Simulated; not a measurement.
Values are calculated unless marked as measured or tabulated.
Eu+, 62 electrons, occupied as [Xe] 4f7 5f1 (not the ground configuration).

Level of theory: Dirac Kohn-Sham, PBEsol, spin-unpolarised, spherical densities, point nucleus; open shells fill j = l - 1/2 first (a radial shooting solver on a logarithmic mesh with Libxc functionals).

Energy parts (eV):
| part | energy |
|---|---|
| total | -295187.95 |
| kinetic | 320990.12 |
| electron-nucleus | -723947.77 |
| Hartree | 114278.27 |
| exchange-correlation | -6508.57 |

Orbitals (lengths in bohr, moments of r in powers of bohr; r(max) is where P^2 peaks; r(90%) holds 90 % of the orbital's charge):
orbital  occ.  eigenvalue (eV)  r(90%)      <r^4>   r(max)
1s1/2       2        -48311.18  0.0404  1.226e-06  0.01420
2s1/2       2        -7937.620   0.147  0.0001956  0.08074
2p1/2       2        -7531.320   0.130  0.0001213  0.06108
2p3/2       4        -6883.670   0.139  0.0001578  0.06681
3s1/2       2        -1753.775   0.366   0.007657   0.2292
3p1/2       2        -1578.320   0.359   0.006986   0.2163
3p3/2       4        -1446.323   0.377   0.008509   0.2284
3d3/2       4        -1142.607   0.349   0.006209   0.1817
3d5/2       6        -1113.876   0.355   0.006600   0.1852
4s1/2       2        -355.6728   0.814     0.1911   0.5278
4p1/2       2        -287.9428   0.844     0.2190   0.5329
4p3/2       4        -258.7793   0.886     0.2669   0.5589
4d3/2       4        -147.3073   0.976     0.3912   0.5687
4d5/2       6        -142.0795   0.992     0.4173   0.5772
4f5/2       6         -12.8751    1.67      4.760   0.5907
4f7/2       1         -12.2577    1.71      5.255   0.5959
5s1/2       2         -54.6640    1.99      6.825    1.234
5p1/2       2         -36.4775    2.28      11.59    1.351
5p3/2       4         -32.6300    2.42      14.70    1.429
5d3/2       0         -10.3329    3.94      105.8    1.979
5d5/2       0         -10.0435    4.03      115.6    2.020
5f5/2       1          -2.4678    12.5      10540    8.130
5f7/2       0          -2.4657    12.6      10580    8.139
6s1/2       0         -10.6196    5.34      346.2    3.217
6p1/2       0          -7.2965    6.76      873.3    3.927
6p3/2       0          -6.9013    7.11       1071    4.160

The highest occupied level is 5f5/2 at -2.468 eV. The configuration is held as typed, so some empty levels lie below it. Summed over all electrons, <r^2> = 125.8 bohr^2, which gives a Langevin (diamagnetic) susceptibility term of -99.6 x 10^-6 cm^3/mol.

The run behind this took 0.25 s on one thread (processor not recorded).
